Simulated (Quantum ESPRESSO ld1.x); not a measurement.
Q: U XXXIV, configuration [Kr] 4d10 4f13. Method: Dirac Kohn-Sham, relativistic LDA (MacDonald-Vosko exchange, VWN5 correlation), spin-unpolarised, spherical densities, point nucleus; open shells fill j = l - 1/2 first; computed with ld1.x of Quantum ESPRESSO 7.5. Some entries of the table are withheld. Estimate them.

| orbital | occ. | eigenvalue (hartree) | <r> (bohr) |
|---|---|---|---|
| 1s1/2 | 2 | -4262.21 | 0.01371 |
| 2s1/2 | 2 | -827.515 | 0.05673 |
| 2p1/2 | 2 | -799.567 | 0.04597 |
| 2p3/2 | 4 | -660.881 | 0.05613 |
| 3s1/2 | 2 | -236.403 | 0.1474 |
| 3p1/2 | 2 | -223.730 | 0.1384 |
| 3p3/2 | 4 | -191.593 | 0.1566 |
| 3d3/2 | 4 | -171.631 | 0.1349 |
| 3d5/2 | 6 | -165.051 | 0.1402 |
| 4s1/2 | 2 | -86.2238 | (1) |
| 4p1/2 | 2 | -80.4904 | 0.3143 |
| 4p3/2 | 4 | -71.7849 | 0.3482 |
| 4d3/2 | 4 | -62.6625 | 0.3418 |
| 4d5/2 | 6 | -61.0093 | 0.3515 |
| 4f5/2 | 6 | -49.0290 | 0.3324 |
| 4f7/2 | 7 | -48.5744 | 0.3369 |
| 5s1/2 | 0 | -42.6707 | 0.5989 |
| 5p1/2 | 0 | (2) | 0.6092 |
| 5p3/2 | 0 | (3) | 0.6563 |
| 5d3/2 | 0 | -33.2890 | 0.6765 |
| 5d5/2 | 0 | -32.7206 | 0.6890 |
| 5f5/2 | 0 | -27.8845 | 0.7152 |
| 5f7/2 | 0 | -27.7287 | 0.7201 |

A: 
(1) 4s1/2 <r> (bohr): 0.3168
(2) 5p1/2 eigenvalue (hartree): -40.1675
(3) 5p3/2 eigenvalue (hartree): -37.2345

Timing: the run behind this took 0.81 s on one thread (processor not recorded).
